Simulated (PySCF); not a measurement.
Partial charges of `O=C(O)[C@]1(CF)C[SiH2]1`

Species: C4H7FO2Si.
Numbering: `[O:1]=[C:2]([OH:3])[C@:4]1([CH2:5][F:6])[CH2:7][SiH2:8]1` (hydrogens: H9 on O3; H10, H11 on C5; H12, H13 on C7; H14, H15 on Si8)

Geometry (GFN2-xTB, Å), atoms numbered from 1 in this order:
```
atom  x, y, z in Å
O1     0.8456   -1.8092    1.1701
C2     1.0321   -0.7167    0.6762
O3     2.2774   -0.1879    0.5979
C4    -0.0038    0.0956    0.0702
C5     0.3427    1.5146   -0.2826
F6    -0.5546    2.0060   -1.2084
C7    -1.4335   -0.1774    0.5681
Si8   -1.1413   -0.9613   -1.1012
H9     2.9075   -0.8175    0.9811
H10    0.2819    2.1804    0.5872
H11    1.3364    1.5879   -0.7331
H12   -1.4801   -0.8002    1.4516
H13   -2.0438    0.7115    0.6519
H14   -0.7876   -2.3634   -1.1652
H15   -1.5835   -0.2545   -2.2856
```

Density: PBE0/pcSseg-1 (PySCF); schemes: Mulliken, IAO, Hirshfeld and ESP-fitted. One conformer (not necessarily the lowest) at the GFN2-xTB geometry, without solvent, vibrations or thermal averaging.

Problem. Tabulate the Mulliken, IAO, Hirshfeld and ESP-fitted charges.

Solution. In e:

```json
{"atom": "O1", "environment": "acid carbonyl oxygen", "Mulliken": "-0.438", "IAO": "-0.504", "Hirshfeld": "-0.281", "ESP-fitted": "-0.544"}
{"atom": "C2", "environment": "carboxylic acid carbon", "Mulliken": "+0.623", "IAO": "+0.520", "Hirshfeld": "+0.196", "ESP-fitted": "+0.602"}
{"atom": "O3", "environment": "acid hydroxyl oxygen", "Mulliken": "-0.388", "IAO": "-0.495", "Hirshfeld": "-0.172", "ESP-fitted": "-0.619"}
{"atom": "C4", "environment": "sp3 carbon bound to silicon", "Mulliken": "-0.783", "IAO": "-0.262", "Hirshfeld": "-0.083", "ESP-fitted": "-0.021"}
{"atom": "C5", "environment": "sp3 C–F carbon", "Mulliken": "+0.338", "IAO": "+0.044", "Hirshfeld": "+0.016", "ESP-fitted": "-0.019"}
{"atom": "F6", "environment": "alkyl fluorine", "Mulliken": "-0.342", "IAO": "-0.333", "Hirshfeld": "-0.109", "ESP-fitted": "-0.227"}
{"atom": "C7", "environment": "sp3 carbon bound to silicon", "Mulliken": "-0.325", "IAO": "-0.514", "Hirshfeld": "-0.161", "ESP-fitted": "-0.515"}
{"atom": "Si8", "environment": "SiH2 silicon", "Mulliken": "+0.581", "IAO": "+0.685", "Hirshfeld": "+0.334", "ESP-fitted": "+0.268"}
{"atom": "H9", "environment": "acid proton", "Mulliken": "+0.244", "IAO": "+0.374", "Hirshfeld": "+0.185", "ESP-fitted": "+0.450"}
{"atom": "H10", "environment": "methylene hydrogen", "Mulliken": "+0.113", "IAO": "+0.140", "Hirshfeld": "+0.042", "ESP-fitted": "+0.120"}
{"atom": "H11", "environment": "methylene hydrogen", "Mulliken": "+0.123", "IAO": "+0.157", "Hirshfeld": "+0.039", "ESP-fitted": "+0.107"}
{"atom": "H12", "environment": "methylene hydrogen", "Mulliken": "+0.164", "IAO": "+0.178", "Hirshfeld": "+0.046", "ESP-fitted": "+0.193"}
{"atom": "H13", "environment": "methylene hydrogen", "Mulliken": "+0.157", "IAO": "+0.168", "Hirshfeld": "+0.050", "ESP-fitted": "+0.199"}
{"atom": "H14", "environment": "Si–H hydrogen", "Mulliken": "-0.030", "IAO": "-0.077", "Hirshfeld": "-0.049", "ESP-fitted": "+0.005"}
{"atom": "H15", "environment": "Si–H hydrogen", "Mulliken": "-0.036", "IAO": "-0.081", "Hirshfeld": "-0.053", "ESP-fitted": "+0.002"}
```

Mean size of the charges over all atoms: Mulliken 0.312 e, IAO 0.302 e, ESP-fitted 0.260 e, Hirshfeld 0.121 e. Each set sums to the total charge, 0, to within 0.001 e. The ESP scheme fits charges at the nuclei, held to the total charge, to the electrostatic potential on points at 1.4 to 2.0 times the van der Waals radii.

Lowest charge. The schemes don't all agree: Mulliken C4 (-0.783); IAO C7 (-0.514); Hirshfeld O1 (-0.281); ESP-fitted O3 (-0.619).

Highest charge. The schemes don't all agree: Mulliken C2 (+0.623); IAO Si8 (+0.685); Hirshfeld Si8 (+0.334); ESP-fitted C2 (+0.602).

Problem. Sum the charges by element, for elements with more than one atom.

Solution. 
| element | atoms | Mulliken | IAO | Hirshfeld | ESP-fitted |
| --- | --- | --- | --- | --- | --- |
| O | 2 | -0.826 | -0.999 | -0.453 | -1.163 |
| C | 4 | -0.147 | -0.212 | -0.033 | +0.046 |
| H | 7 | +0.734 | +0.859 | +0.261 | +1.077 |

Problem. How closely do the schemes follow one another over all atoms?

Solution. Correlation coefficient and root-mean-square difference: IAO with Hirshfeld 0.98, 0.213 e; IAO with ESP-fitted 0.92, 0.140 e; Mulliken with IAO 0.89, 0.174 e; Hirshfeld with ESP-fitted 0.88, 0.218 e; Mulliken with Hirshfeld 0.85, 0.262 e; Mulliken with ESP-fitted 0.76, 0.254 e.

Problem. How many electrons does the Hirshfeld scheme count on O3?

Solution. Z − q = 8 − (-0.172) = 8.172.

Timing: the PBE0/pcSseg-1 NMR shielding run behind this (15 atoms in its input) needed 48 s of wall time on one thread of Arm Neoverse N1, with a peak memory of 0.81 GiB. The host was shared with other jobs, which can slow a run.
